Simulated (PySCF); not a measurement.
## Relaxation of septet [BkH2]+

These are results of UPBE0/[Bk Stuttgart RSC 1997 with ECP60, H def2-TZVP], scalar-relativistic core potentials, density fitting, no spin–orbit coupling, PySCF, not measurements. A (50,194) grid was used.

A hand-made bent start, of C2v symmetry, held to at least that symmetry:

```xyz
3
charge 1 multiplicity 7, angstrom
Bk    0.0000    0.0000   -0.0091
H     1.6055    0.0000    1.1151
H    -1.6055    0.0000    1.1151
```

Q: What does it relax to?

A: It ends at C2v with Bk–H 1.902 Å (×2); H–Bk–H 96.6°. A frequency run shows a minimum. Other isomers or separated fragments may lie lower.

Q: How much energy is released, and in how many steps?

A: 6.8 kJ/mol in 4 steps.

With open d or f shells other occupations or spin states may lie lower. The pruned grid is coarse for the open f shell: energies are uncertain by about 2 kJ/mol and soft modes are noisy. Spin–orbit coupling, left out here, can matter for elements this heavy.

The relaxation took roughly 50 core-seconds on a shared host.
